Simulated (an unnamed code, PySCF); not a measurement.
The unnamed code was given this input:
Unnamed-code input:
```yaml
crystal:
  periodic: [false, false, false]
  atoms:
    - {symbol: C, position_ang: [-0.98064296, -0.44169372, 0.33910862]}
    - {symbol: C, position_ang: [-0.78671266, 0.71385808, -0.37846853]}
    - {symbol: N, position_ang: [0.54588291, 0.89431659, -0.58365786]}
    - {symbol: C, position_ang: [1.07915436, -0.16618464, 0.02403332]}
    - {symbol: N, position_ang: [0.22576324, -1.01314642, 0.60084281]}
    - {symbol: H, position_ang: [-1.90558721, -0.89219903, 0.67960034]}
    - {symbol: H, position_ang: [-1.51764997, 1.41936128, -0.75583757]}
    - {symbol: H, position_ang: [2.15092169, -0.33123172, 0.04790212]}
basis:
  gaussian:
    orbitals: cc-pVDZ
hamiltonian:
  xc: hf
total_charge: -1
accuracy: high
```

Question: Convert this to an input for PySCF.

Answer: Several could match; the one computed here: 
```python
from pyscf import gto, scf

mol = gto.Mole()
mol.atom = '''
    C    -0.98064296   -0.44169372    0.33910862
    C    -0.78671266    0.71385808   -0.37846853
    N     0.54588291    0.89431659   -0.58365786
    C     1.07915436   -0.16618464    0.02403332
    N     0.22576324   -1.01314642    0.60084281
    H    -1.90558721   -0.89219903    0.67960034
    H    -1.51764997    1.41936128   -0.75583757
    H     2.15092169   -0.33123172    0.04790212
'''
mol.basis = 'cc-pvdz'
mol.charge = -1
mol.verbose = 4
mol.build()

mf = scf.RHF(mol)
mf.kernel()
```

Both were run: the unnamed code gave -224.246172 Eh and PySCF -224.246172 Eh, 0.000 mEh apart.
